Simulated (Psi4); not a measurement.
C5H5In, charge -1, doublet, at the geometry of the source list (a state made from the parent by changing its charge; the spin is typed, not shown lowest) (all electrons, no relativity) (a gas-phase anion, which may not be bound at this level); Psi4 1.11 with PBE/3-21G.

This input is right and runs as meant.

Here is a job for Psi4.
```
memory 2 GB

molecule mol {
-1 2
  In    1.501800    0.151700   -1.546400
  C     0.369900   -1.040900    0.483500
  C    -0.638200   -0.901100   -0.483900
  C    -0.919200    0.469000   -0.623200
  C    -0.083900    1.174800    0.257200
  C     0.713800    0.241200    0.941200
  H     0.727000   -1.974500    0.893000
  H    -1.190700   -1.707400   -0.944100
  H    -1.723600    0.891100   -1.207500
  H    -0.135200    2.233100    0.466700
  H     1.378200    0.463100    1.763700
}

set basis 3-21g
set reference uks
set scf_type pk

energy('pbe')
print_variables()
```

It converges to -5909.24459 Eh.

Edit:
```diff
-energy('pbe')
+Energy('pbe')
 print_variables()
```

**Question.** Predict the outcome of the edited job.

**Answer.** The driver's name is misspelt. The program stops before any SCF cycle: `NameError: name 'Energy' is not defined`.

Edit:
```diff
 set scf_type pk
+set e_conv df
```

**Question.** What does the program do after this edit?

**Answer.** An option was typed that Psi4 doesn't have. The program stops before any SCF cycle: `Fatal Error: E_CONV is not a valid option.`.

Edit:
```diff
 set basis 3-21g
-set reference uks
 set scf_type pk
```

**Question.** What does the program do after this edit?

**Answer.** The reference was left at its restricted default for an open shell. The program stops before any SCF cycle: `Fatal Error: RHF: RHF reference is only for singlets.`.
